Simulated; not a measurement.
System: C$_{3}$H$_{11}$NOSi, net charge 0, singlet state. 
Structure (B3LYP-D3(BJ)/def2-TZVP minimum search):
SMILES: CCCO[SiH2]N
```xyz
17

C     -3.1996    -0.6592    -1.2456
C     -2.1758    -0.3717    -0.1515
C     -0.7736    -0.2040    -0.7069
O      0.1338     0.0609     0.3547
Si     1.7508     0.3001     0.1308
N      2.5761     0.5959     1.5947
H     -4.1998    -0.7763    -0.8266
H     -3.2396     0.1528    -1.9757
H     -2.9572    -1.5779    -1.7852
H     -2.4437     0.5381     0.3917
H     -2.1629    -1.1828     0.5811
H     -0.4721    -1.1148    -1.2407
H     -0.7553     0.6204    -1.4317
H      1.9389     1.4777    -0.7505
H      2.3298    -0.9173    -0.4869
H      2.7537    -0.1507     2.2477
H      2.4875     1.4810     2.0681
```
Charge 0, spin multiplicity 1.

Total electronic energies in hartree. Cores are frozen in the correlated levels unless marked. Spin-orbit coupling is left out. Non-relativistic. CBS marks a two-point X^-3 extrapolation of the correlation energy; Hartree-Fock from the larger set. The bracket is a focal-point correction in the basis named.

```json
[
 {"level": "HF/cc-pV(D+d)Z", "program": "unnamed code", "energy (Eh)": "-538.34034"},
 {"level": "HF/cc-pV(Q+d)Z", "program": "unnamed code", "energy (Eh)": "-538.46383"},
 {"level": "PBE/def2-TZVPD", "program": "unnamed code", "energy (Eh)": "-540.11157"},
 {"level": "PBE0/def2-QZVPP", "program": "unnamed code", "energy (Eh)": "-540.19812"},
 {"level": "LC-wPBE-D3(BJ)/def2-TZVPD", "program": "unnamed code + dftd3", "energy (Eh)": "-540.36473"},
 {"level": "B2PLYP-D3(BJ)/def2-TZVPD", "program": "unnamed code + dftd3", "energy (Eh)": "-540.26296"},
 {"level": "CCSD(T)/cc-pV(D+d)Z", "program": "unnamed code", "energy (Eh)": "-539.32571"},
 {"level": "RI-MP2/CBS(cc-pV(T+d)Z,cc-pV(Q+d)Z)+[CCSD(T)-MP2]/cc-pV(T+d)Z", "program": "unnamed code", "energy (Eh)": "-539.8001"},
 {"level": "CCSD(T)/CBS(cc-pV(T+d)Z,cc-pV(Q+d)Z)", "program": "unnamed code", "energy (Eh)": "-539.7878"}
]
```

Totals of different functionals don't rank their quality; only differences between species are comparable.
